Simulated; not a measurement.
Ne, 10 electrons, occupied as [Ne] (the NIST ground configuration). All-electron calculation, Dirac Kohn-Sham, exchange-only B88, spin-unpolarised, spherical densities, point nucleus. Program: a radial shooting solver on a logarithmic mesh with Libxc functionals.

Normalised radial functions P(r) = r R(r) (large component), r in bohr:

```
   r/bohr * 2s1/2, o 2p3/2 (the largest magnitude, 1.08, reaches the edge; | marks zero, & curves that meet)
 0.006888                             o *
 0.007642                             o  *
  0.00848                             o  *
 0.009409                             o  *
  0.01044                             o  *
  0.01168                             o   *
  0.01296                             o   *
  0.01438                             o    *
  0.01595                             o    *
   0.0177                             o    *
   0.0198                             o     *
  0.02197                             o     *
  0.02438                             o      *
  0.02705                             o      *
  0.03026                             |o      *
  0.03357                             |o       *
  0.03725                             |o       *
  0.04134                             |o        *
  0.04587                             |o        *
   0.0513                             |o         *
  0.05692                             | o        *
  0.06316                             | o         *
  0.07009                             |  o        *
  0.07777                             |  o        *
  0.08698                             |   o       *
  0.09652                             |   o       *
   0.1071                             |    o     *
   0.1188                             |     o    *
   0.1319                             |      o  *
   0.1475                             |       &
   0.1636                             |     *  o
   0.1816                             |   *     o
   0.2015                             | *         o
   0.2236                            *|            o
   0.2501                         *   |              o
   0.2775                      *      |               o
   0.3079                   *         |                 o
   0.3416               *             |                  o
   0.3791            *                |                    o
    0.424         *                   |                     o
   0.4705      *                      |                      o
    0.522    *                        |                       o
   0.5792   *                         |                       o
   0.6427  *                          |                       o
   0.7189  *                          |                       o
   0.7977   *                         |                      o
   0.8851    *                        |                     o
   0.9821      *                      |                    o
    1.099         *                   |                  o
    1.219           *                 |                o
    1.353              *              |              o
    1.501                 *           |             o
    1.665                   *         |           o
    1.863                     *       |         o
    2.067                       *     |       o
    2.293                         *   |      o
    2.545                          *  |    o
    2.823                           * |   o
    3.158                            *|  o
    3.504                            *| o
    3.888                             *o
```

2s1/2: eigenvalue -35.288 eV, 1 radial node at r = 0.218 bohr, <r> = 0.898 bohr, 90 % of the charge inside 1.45 bohr. 2p3/2: eigenvalue -12.322 eV, 0 radial nodes, <r> = 0.987 bohr, 90 % of the charge inside 1.75 bohr.

The run behind this took 0.08 s of wall time on one thread (processor not recorded).
